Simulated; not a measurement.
The numbers below are computed, except where a source is named.
The mean radii <r> (bohr) of the occupied orbitals of an atom or ion are listed with their occupations. Level of theory: scalar-relativistic Kohn-Sham, BLYP, spin-unpolarised, spherical densities, finite nucleus; Fermi nuclear charge, rms radius of each element as measured or else 0.836 A^(1/3) + 0.57 fm (a radial shooting solver on a logarithmic mesh with Libxc functionals).

orbital  occ.      <r>
1s          2  0.01260
2s          2  0.05283
2p          6  0.04997
3s          2   0.1363
3p          6   0.1416
3d         10   0.1291
4s          2   0.2913
4p          6   0.3147
4d         10   0.3230
4f         14   0.3096
5s          2   0.5550
5p          1   0.6028

Name the element and its charge.

Answer. Z = 97, berkelium, charge +34: Bk34+ in [Kr] 4d10 4f14 5s2 5p1. The 1s radius gives Z: for a bare nucleus <r> = (2 gamma + 1)/(2Z) with gamma = sqrt(1 - (Z/c)^2), 0.01244 bohr for Z = 97, and screening makes it slightly larger (0.01260 here). The occupations add up to 63, and the charge is Z minus that.

Cost: the calculation behind this took 0.14 s (wall time) on one thread (processor not recorded).
